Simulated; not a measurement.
C2H8OSi, singlet: at the start structure of a reaction step.

in.yaml

```yaml
crystal:
  periodic: [false, false, false]
  atoms:
    - {symbol: Si, position_ang: [0.652979, 0.955403, -0.197261]}
    - {symbol: C, position_ang: [0.013148, -0.788663, -0.075063]}
    - {symbol: C, position_ang: [-1.389143, -0.867229, 0.523885]}
    - {symbol: H, position_ang: [-2.113510, -0.309629, -0.075877]}
    - {symbol: H, position_ang: [-0.252679, 1.786953, -1.044867]}
    - {symbol: H, position_ang: [0.695327, 1.592197, 1.152814]}
    - {symbol: O, position_ang: [2.165571, 0.879431, -0.856683]}
    - {symbol: H, position_ang: [0.722119, -1.369814, 0.524175]}
    - {symbol: H, position_ang: [0.030044, -1.228254, -1.077972]}
    - {symbol: H, position_ang: [-1.741932, -1.899465, 0.584258]}
    - {symbol: H, position_ang: [-1.417321, -0.453354, 1.535436]}
    - {symbol: H, position_ang: [2.635497, 1.702323, -0.992944]}
basis:
  gaussian: {orbitals: def2-TZVPP}
hamiltonian: {xc: {name: BHLYP}, dispersion: d4}
```

Run by:

```bash
dft run in.yaml --threads 4 --pin off --events-out ev --progress --plain --max-ram 9574MiB
```

What the program printed:

```
Functional definition: BHLYP
  name "BHLYP"
  cite "Becke, J. Chem. Phys. 98, 1372 (1993) doi:10.1063/1.464304"
  cite "Becke, Phys. Rev. A 38, 3098 (1988) doi:10.1103/PhysRevA.38.3098"
  cite "Lee, Yang & Parr, Phys. Rev. B 37, 785 (1988) doi:10.1103/PhysRevB.37.785"
  parameter a = 0.5
  exchange = (1 - a)*b88_x + a*exact_x
  correlation = lyp_c
1401 factors; their error is unknown
mean field evaluation 1: about -12122.5983 eV, gradient 6.3e1 eV
mean field evaluation 2: about -12121.7139 eV, gradient 6.7e1 eV
mean field evaluation 4: about -12130.2469 eV, gradient 2.8e0 eV
mean field evaluation 8: about -12130.2633 eV, gradient 8.1e-2 eV
mean field evaluation 16: about -12130.3200 eV, gradient 2.9e-5 eV
mean field -12130.32002320 eV, -445.7810386264 hartree, gradient 2.9e-5 eV, S^2 0.000000; 0 other end points of the search recorded, 0 dependent functions left out
reference -12130.32021339 eV, -445.7810456158 hartree; 21, 21 occupied and 226, 226 virtual orbitals, 1401 factors
Total energy: -12130.56098748 eV, -445.7898939002 hartree
```

Hardware: 4 CPU threads of an Arm Neoverse V1, shared host. Wall time about 2.3 s.
